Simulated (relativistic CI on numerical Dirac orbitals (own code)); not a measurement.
**Ions with 48 electrons, Er XXI to Fr XL**

Method of calculation: Dirac-Coulomb-Breit CI, KLI orbitals optimised for each configuration, model QED (radiative potential, 1s self-energy scaled to tabulated hydrogen-like ionisation energies), unscaled Slater integrals (own radial code, finite nucleus).

Configurations in the expansion (outside the closed core [Kr] 4d10): 5s2, 4f2, 5s 4f, 5s 5p, 5p2, 4f 5p, 5s 5d. Levels of other configurations are missing.

Energies above each ion's lowest level, in cm⁻¹. Levels are followed by their leading LS label, which can pass from one level to another where the coupling changes.

```tsv
Ion	4f2 3H_4	4f2 3H_5	4f2 3F_2	4f2 1G_4	4f2 3H_6
Er XXI	0.0	12375.8	15488.4	23615.4	23929.2
Tm XXII	0.0	14121.2	16350.5	25729.4	27124.1
Yb XXIII	0.0	16021.3	17223.6	27992.8	30570.1
Lu XXIV	0.0	18084.0	18107.1	30414.6	34275.2
Hf XXV	0.0	20317.6	19000.1	33003.5	38247.0
Ta XXVI	0.0	22730.3	19901.8	35768.5	42491.9
W XXVII	0.0	25330.6	20811.4	38718.6	47015.6
Re XXVIII	0.0	28127.0	21728.0	41862.7	51822.5
Os XXIX	0.0	31128.2	22650.9	45210.0	56916.0
Ir XXX	0.0	34343.0	23579.0	48769.5	62298.0
Pt XXXI	0.0	37780.6	24511.7	52550.8	67969.4
Au XXXII	0.0	41450.0	25448.3	56563.0	73929.9
Hg XXXIII	0.0	45360.6	26388.2	60815.9	80178.0
Tl XXXIV	0.0	49522.0	27330.6	65319.0	86711.6
Pb XXXV	0.0	53943.6	28275.1	70082.3	93528.3
Bi XXXVI	0.0	58635.4	29221.3	75115.5	100625.5
At XXXVIII	0.0	68869.6	31116.8	86032.5	115654.0
Rn XXXIX	0.0	74432.6	32065.6	91937.3	123585.0
Fr XL	0.0	80306.5	33014.7	98153.1	131794.9
```

The lowest level keeps the configuration 4f2 and J = 4 throughout.

Between Z = 83 and 87 the energy of 4f2 3H_5 follows a local power law Z^6.7. For orientation: electrostatic splittings inside a shell grow about linearly with the screened charge, excitations that change n as its square, and fine structure as its fourth power; written in Z itself the exponents are larger, since the screened charge grows faster in proportion.

Cost: 19 timed runs behind this took 0.33 to 0.37 s of wall time each (median 0.35 s), on one thread (processor not recorded).
